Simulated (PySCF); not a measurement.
Isomers of C5H7F3O. Computed with TDDFT B3LYP/def2-SVPD, vertical, gas phase, core orbitals frozen in the response in PySCF 2.14.0, density-fitted response routines. Geometries: PBE0-D3(BJ)/def2-SVP; one conformer of each isolated species. Triplets are in the Tamm–Dancoff approximation.

A. `C([C@H](C(F)(F)F)CC)=O`
B. `C[C@@H]1[C@H](F)[C@@H]1OC(F)F`
C. `COC1(C(F)(F)F)CC1`
D. `FC(F)[C@@H]1CO[C@H](F)C1`

Lowest singlet levels (six at most, fewer where fewer were computed) with oscillator strengths:

1. 163 nm (f 0.004); 148 nm (f 0.008); 147 nm (f 0.017); 146 nm (f 0.010); 142 nm (f 0.001); 139 nm (f 0.003); T1 7.47 eV
2. 180 nm (f 0.001); 172 nm (f 0.002); 163 nm (f 0.002); 156 nm (f 0.011); 155 nm (f 0.010); 150 nm (f 0.007); T1 6.72 eV
3. 294 nm (f 0.000); 174 nm (f 0.001); 172 nm (f 0.007); 171 nm (f 0.002); 164 nm (f 0.026); 158 nm (f 0.045); T1 3.61 eV
4. 168 nm (f 0.006); 158 nm (f 0.015); 156 nm (f 0.008); 155 nm (f 0.007); 153 nm (f 0.011); 149 nm (f 0.023); T1 7.27 eV

Question: Which spectrum belongs to which structure?

Answer: 1 = D, 2 = B, 3 = A, 4 = C.
- A: S1 at 4.21 eV, HOMO→LUMO (99%); S1 has the pattern of n→π* at C=O; HOMO -7.83 and LUMO -1.72 eV.
- B: S1 at 6.88 eV, HOMO→LUMO (98%); Löwdin shares by element: HOMO carbon 49% or more, oxygen 23% (atoms not listed hold the other 29%); LUMO carbon 34% or more, hydrogen 10% or more (atoms not listed hold the other 55%); HOMO -7.95 and LUMO -0.05 eV.
- C: S1 at 7.36 eV, HOMO→LUMO (98%); Löwdin shares by element: HOMO oxygen 49%, carbon 28% or more (atoms not listed hold the other 23%); LUMO carbon 32% or more, hydrogen 21% or more (atoms not listed hold the other 47%); HOMO -7.86 and LUMO 0.40 eV.
- D: S1 at 7.59 eV, HOMO→LUMO (98%); Löwdin shares by element: HOMO oxygen 53%, carbon 13% or more, hydrogen 7% or more, fluorine 7% or more (atoms not listed hold the other 21%); LUMO hydrogen 25% or more, carbon 23% or more (atoms not listed hold the other 52%); HOMO -8.40 and LUMO 0.15 eV.

Without π bonds the low states are Rydberg-like; a valence basis with one diffuse set may place them up to an eV too high.

Time and hardware: 4 timed runs behind this (TDDFT B3LYP/def2-SVPD; inputs of 16 atoms) needed 2.3 to 4.2 min of wall time each, on one thread of Arm Neoverse V1 or Arm Neoverse V2. The hosts were shared with other jobs.
